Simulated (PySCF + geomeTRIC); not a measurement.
All values below come from PBE0-D4/def2-TZVP (PySCF + geomeTRIC). In this run the bonds changed from the drawn structure C1=[SiH]C=[SiH]1. fastk is a local helper that only speeds up exchange builds. No frequencies were computed at this level; a stability line speaks of the orbitals, not of the geometry.

```python
import json, numpy as np
from pyscf import gto, dft
from fastk import lowrank_exchange
atoms = """
C     -0.279008     1.216231     0.204560
Si    -1.259587    -0.275606     0.080301
C      0.255538    -1.211240     0.257888
Si     1.245285     0.278646     0.201421
H     -0.502284     2.099713     0.779255
H     -1.803196    -0.425361    -1.287406
H      0.418537    -2.081896     0.871121
H      1.924716     0.399513    -1.107140
"""
def scf(charge, spin, dm0=None):
    mol = gto.M(atom=atoms, basis='def2-tzvp', ecp={}, charge=charge, spin=spin, verbose=3, max_memory=3780)
    mf = dft.KS(mol, xc='pbe0').density_fit(auxbasis="def2-universal-jkfit")
    mf.disp = 'd4'
    mf.grids.level = 3
    mf.conv_tol = 1e-8
    mf.max_cycle = 60
    mf.kernel(dm0)
    if not mf.converged:
        mf = mf.newton().run(mf.mo_coeff, mf.mo_occ).undo_soscf()
    return mf
mf = scf(0, 0)
from pyscf.geomopt.geometric_solver import kernel as optimize
path = []
done, mol = optimize(mf, maxsteps=80, assert_convergence=False, callback=lambda env: path.append((env["energy"], bool(env["g_scanner"].converged))))
res = dict(converged=bool(done and path[-1][1]), energy=path[-1][0], path=[e for e, c in path], xyz=mol.atom_coords(unit="Angstrom").tolist(), nao=mol.nao)
json.dump(res, open("result.json", "w"))
```

Output:

```
converged SCF energy = -657.091238790617
Geometry optimization cycle 1
converged SCF energy = -657.091238786373
cycle 1: E = -657.091238786  dE = -657.091  norm(grad) = 0.137344
Geometry optimization cycle 2
converged SCF energy = -657.125399680299
cycle 2: E = -657.12539968  dE = -0.0341609  norm(grad) = 0.0817836
Geometry optimization cycle 3
converged SCF energy = -657.143118900332
cycle 3: E = -657.1431189  dE = -0.0177192  norm(grad) = 0.0578791
Geometry optimization cycle 4
converged SCF energy = -657.164139079304
cycle 4: E = -657.164139079  dE = -0.0210202  norm(grad) = 0.0583892
Geometry optimization cycle 5
converged SCF energy = -657.182709666057
cycle 5: E = -657.182709666  dE = -0.0185706  norm(grad) = 0.0637527
Geometry optimization cycle 6
converged SCF energy = -657.192228966212
cycle 6: E = -657.192228966  dE = -0.0095193  norm(grad) = 0.0255289
Geometry optimization cycle 7
converged SCF energy = -657.192842476312
cycle 7: E = -657.192842476  dE = -0.00061351  norm(grad) = 0.00341171
Geometry optimization cycle 8
converged SCF energy = -657.192851651781
cycle 8: E = -657.192851652  dE = -9.17547e-06  norm(grad) = 0.00197421
Geometry optimization cycle 9
converged SCF energy = -657.19287552408
cycle 9: E = -657.192875524  dE = -2.38723e-05  norm(grad) = 0.00104176
Geometry optimization cycle 10
converged SCF energy = -657.192880525813
cycle 10: E = -657.192880526  dE = -5.00173e-06  norm(grad) = 0.000990048
Geometry optimization cycle 11
converged SCF energy = -657.192894919795
cycle 11: E = -657.19289492  dE = -1.4394e-05  norm(grad) = 0.00142733
Geometry optimization cycle 12
converged SCF energy = -657.192913207651
cycle 12: E = -657.192913208  dE = -1.82879e-05  norm(grad) = 0.00176424
Geometry optimization cycle 13
converged SCF energy = -657.192939424805
cycle 13: E = -657.192939425  dE = -2.62172e-05  norm(grad) = 0.00180994
Geometry optimization cycle 14
converged SCF energy = -657.192953512056
cycle 14: E = -657.192953512  dE = -1.40873e-05  norm(grad) = 0.00118544
Geometry optimization cycle 15
converged SCF energy = -657.192958181338
cycle 15: E = -657.192958181  dE = -4.66928e-06  norm(grad) = 0.000512208
Geometry optimization cycle 16
converged SCF energy = -657.19295911554
cycle 16: E = -657.192959116  dE = -9.34202e-07  norm(grad) = 0.000232063
<class 'geometric.internal.Distance'> : 9
<class 'geometric.internal.Angle'> : 14
<class 'geometric.internal.OutOfPlane'> : 4
<class 'geometric.internal.Dihedral'> : 27
<class 'geometric.internal.TranslationX'> : 1
<class 'geometric.internal.TranslationY'> : 1
<class 'geometric.internal.TranslationZ'> : 1
<class 'geometric.internal.RotationA'> : 1
<class 'geometric.internal.RotationB'> : 1
<class 'geometric.internal.RotationC'> : 1
Step    0 : Gradient = 4.856e-02/7.111e-02 (rms/max) Energy = -657.0912387864
Step    1 : Displace = 1.018e-01/1.488e-01 (rms/max) Trust = 1.000e-01 (=) Grad = 2.891e-02/5.283e-02 (rms/max) E (change) = -657.1253996803 (-3.416e-02) Quality = 0.798
Step    2 : Displace = 1.028e-01/1.454e-01 (rms/max) Trust = 1.414e-01 (+) Grad = 2.046e-02/2.820e-02 (rms/max) E (change) = -657.1431189003 (-1.772e-02) Quality = 1.580
Step    3 : Displace = 2.021e-01/3.423e-01 (rms/max) Trust = 2.000e-01 (+) Grad = 2.064e-02/3.178e-02 (rms/max) E (change) = -657.1641390793 (-2.102e-02) Quality = 1.251
Step    4 : Displace = 2.581e-01/4.457e-01 (rms/max) Trust = 2.828e-01 (+) Grad = 2.254e-02/4.736e-02 (rms/max) E (change) = -657.1827096661 (-1.857e-02) Quality = 1.423
Step    5 : Displace = 2.159e-01/3.655e-01 (rms/max) Trust = 3.000e-01 (+) Grad = 9.026e-03/1.933e-02 (rms/max) E (change) = -657.1922289662 (-9.519e-03) Quality = 1.141
Step    6 : Displace = 2.290e-02/3.356e-02 (rms/max) Trust = 3.000e-01 (=) Grad = 1.206e-03/2.821e-03 (rms/max) E (change) = -657.1928424763 (-6.135e-04) Quality = 1.055
Step    7 : Displace = 1.171e-02/2.297e-02 (rms/max) Trust = 3.000e-01 (=) Grad = 6.980e-04/9.540e-04 (rms/max) E (change) = -657.1928516518 (-9.175e-06) Quality = 0.207
Step    8 : Displace = 5.935e-03/1.293e-02 (rms/max) Trust = 5.857e-03 (-) Grad = 3.683e-04/6.120e-04 (rms/max) E (change) = -657.1928755241 (-2.387e-05) Quality = 1.119
Step    9 : Displace = 2.088e-03/3.773e-03 (rms/max) Trust = 8.284e-03 (+) Grad = 3.500e-04/5.937e-04 (rms/max) E (change) = -657.1928805258 (-5.002e-06) Quality = 1.466
Step   10 : Displace = 6.643e-03/9.442e-03 (rms/max) Trust = 1.171e-02 (+) Grad = 5.046e-04/9.879e-04 (rms/max) E (change) = -657.1928949198 (-1.439e-05) Quality = 1.353
Step   11 : Displace = 1.082e-02/1.723e-02 (rms/max) Trust = 1.657e-02 (+) Grad = 6.238e-04/1.306e-03 (rms/max) E (change) = -657.1929132077 (-1.829e-05) Quality = 1.526
Step   12 : Displace = 2.299e-02/3.791e-02 (rms/max) Trust = 2.343e-02 (+) Grad = 6.399e-04/1.293e-03 (rms/max) E (change) = -657.1929394248 (-2.622e-05) Quality = 1.339
Step   13 : Displace = 1.748e-02/2.894e-02 (rms/max) Trust = 3.313e-02 (+) Grad = 4.191e-04/7.647e-04 (rms/max) E (change) = -657.1929535121 (-1.409e-05) Quality = 1.306
Step   14 : Displace = 7.125e-03/1.195e-02 (rms/max) Trust = 4.686e-02 (+) Grad = 1.811e-04/2.537e-04 (rms/max) E (change) = -657.1929581813 (-4.669e-06) Quality = -0.000
Step   15 : Displace = 7.486e-04/1.095e-03 (rms/max) Trust = 3.563e-03 (-) Grad = 8.205e-05/1.562e-04 (rms/max) E (change) = -657.1929591155 (-9.342e-07) Quality = 1.221
Converged! =D
```

Cost: around 4 core-minutes (rough).
